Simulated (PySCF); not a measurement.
**Po⁺: ionisation energy**

Po⁺ [Xe] 4f14 5d10 6s2 6p3 (4S) → Po²⁺ [Xe] 4f14 5d10 6s2 6p2 (3P), as a difference of total energies. Computed with PySCF 2.14 in aug-cc-pVTZ-PP with ECP60MDF (6s5p4d2f, 55 functions), with scalar relativity through the core potential. Correlated levels: valence: 5s2 5p6 5d10 frozen. The calculations carry no spin-orbit coupling.

```tsv
method	ionisation energy (eV)
UHF	17.474
LDA	18.046
PBE	17.839
PBE0	17.941
r2SCAN	18.071
PW91	17.911
BP86	17.954
PBEsol	17.898
BHandHLYP	17.805
MP2 (valence)	17.828
SCS-MP2 (valence)	17.718
```

**Question.** How much does correlation contribute at MP2 (valence)?

**Answer.** 17.828 − (17.474) = 0.354 eV, measured against UHF.

Spin-orbit coupling is strong in these open shells (close to jj coupling). The scalar numbers leave it out and a first-order estimate fails, so it can dominate the gap to the real levels.

Errors of the correlated levels include the incompleteness of this basis and the frozen core.

For comparison: 19.3 ± 1.7 eV (semi-empirical (NIST evaluation); NIST Atomic Spectra Database, ionization energies).
